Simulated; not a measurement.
Species: C$_{2}$H$_{3}$NSi, SMILES `C[Si]C#N` (charge 0, multiplicity 1).

Problem. Give a relaxed geometry from PBE0-D3(BJ)/def2-SVP run with an electronic-structure code.

Solution. Several could match; the one computed here: the end point of this relaxation (other conformers can exist; outside a Z-matrix the atoms follow the SMILES, hydrogens last).
Z-matrix (Å, degrees):
```
C
H 1 1.0994
H 1 1.1048 2 109.17
H 1 1.1052 2 109.03 3 -115.15
Si 1 1.8946 2 112.11 4 -122.06
C 5 1.8922 1 95.49 2 -179.42
N 6 1.1644 5 174.16 1 179.95
```
